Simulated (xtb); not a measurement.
The xtb input:
```
$ xtb mol.xyz --gfn 0 --chrg 1 --json

# file mol.xyz
8

N      1.14797274     0.20018934     0.03700286
C      0.00000738    -0.40400940     0.15397542
N     -1.14797868     0.12474531    -0.16084144
H      1.21954645     1.14751701    -0.31697552
H      2.01157036    -0.25676282     0.29638706
H      0.00002593    -1.41964718     0.54105366
H     -1.21958691     1.06736807    -0.52715794
H     -2.01155856    -0.38896122    -0.05028975
```

Problem. What is the computed total energy (GFN0-xTB run with xtb 6.7.1)?

Solution. -9.0202 Eh

Problem. Predict the HOMO-LUMO gap from GFN0-xTB.

Solution. 5.06 eV

Problem. Predict the partial charges in atom order from GFN0-xTB.

Solution. N1 -1.08, C2 0.78, N3 -1.08, H4 0.56, H5 0.55, H6 0.17, H7 0.56, H8 0.55
